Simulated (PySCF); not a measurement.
Computed with TPSSh-D3(BJ)/def2-TZVP // TPSS-D3(BJ)/def2-SVP in PySCF 2.14.0. Gas-phase values, no solvent. One relaxed conformer stands for a flexible species; it need not be the lowest. 

Reference species: [Zn(N(CH3)2)2] (neutral, multiplicity 1).

```json
{
 "LUMO": "-0.56 eV",
 "charge on the central atom (Mulliken)": "0.16 e",
 "HOMO–LUMO gap": "4.47 eV",
 "mean_distance_from_the_central_atom_to_its_bonded_neighbours": "1.815 Å"
}
```

Changed species: [Zn(F)2] (0 of 2 F replaced by N(CH3)2; the reference has 2 of 2 F replaced by N(CH3)2).

**Question.** What does the change do to the LUMO, charge on the central atom (Mulliken), HOMO–LUMO gap and mean distance from the central atom to its bonded neighbours?

**Answer.** the LUMO drops by 1.82 eV, to -2.38 eV; the charge on the central atom (Mulliken) goes up by 0.77 e, to 0.93 e; the HOMO–LUMO gap increases by 2.58 eV, to 7.05 eV; the mean distance from the central atom to its bonded neighbours falls by 0.079 Å, to 1.736 Å.
